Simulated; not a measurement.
Reactions of `C[SiH](F)P`.

Computed with an electronic-structure code on PBE0-D4/def2-TZVP structures; ΔE is electronic, products minus reactants. CCSD(T)/CBS is the MP2 limit (def2-TZVPP, def2-QZVPP) plus CCSD(T) − MP2 in def2-TZVPP, frozen cores. This one scheme is used for every species. DFT in def2-TZVPP. def2 core potentials past Kr. For Ga, Sb, Se outer-core shells are correlated without core-valence functions, which leaves a few kJ/mol of doubt a bond. Scalar relativity is left out up to krypton. One conformer a species, not always the lowest. Close contacts that the SMILES don't draw, and that count in the energies: Cl···B 2.28 Å in `B[SiH2][SiH2]Cl`.

```csv
reaction,r2SCAN-D4 (eV)
`C[SiH](F)P` + `[SiH3][O][SbH2]` → `P[O][SbH2]` + `C[SiH](F)[SiH3]`,1.41
`C[SiH](F)P` + CH₃NH₂ → `CNP` + `C[SiH2]F`,0.51
`C[SiH](F)P` + H₂S → `PS` + `C[SiH2]F`,0.19
`C[SiH](F)P` + `B[SiH2][SiH2]Cl` → `B[SiH2][SiH](C)F` + `P[SiH2]Cl`,0.00
`C[SiH](F)P` + `CC[SiH2][SeH]` → `CC[SiH](C)F` + `P[SiH2][SeH]`,-0.05
`C[SiH](F)P` + `O[SiH2][SiH2]CF` → `O[SiH2][SiH2]P` + `C[SiH](F)CF`,-0.14
`C[SiH](F)P` + `S[SiH2][GaH2]` → `P[SiH2][GaH2]` + `C[SiH](F)S`,-0.16
`C[SiH](F)P` + `NCS[SiH3]` → `CNCS[SiH3]` + `F[SiH2]P`,0.68
`C[SiH](F)P` + `N=C([SiH3])S` → `F[SiH]([SiH3])P` + `CC(=N)S`,0.18
`C[SiH](F)P` + `OBN[SiH3]` → `C[SiH](O)P` + `FBN[SiH3]`,0.28
```

Give the CCSD(T)/CBS values in the same order. (An estimate is asked.)

Computed: 1.43, 0.46, 0.18, -0.03, -0.05, -0.15, -0.16, 0.70, 0.23, 0.30 eV.

Largest T1 diagnostic: 0.015, for `P[O][SbH2]`.

Wall times of runs on species here (3 to 14 atoms): PBE0-D4/def2-TZVPP single point (30 runs), 0.25 to 5.5 s each; PBE0-D4/def2-TZVP vibrational analysis (24 runs), 2.9 s to 3.5 min each. They ran on 2 to 4 threads of various AMD EPYC, Arm Neoverse and Intel Xeon processors (where recorded). Some hosts were shared with other jobs. The program was a development build.
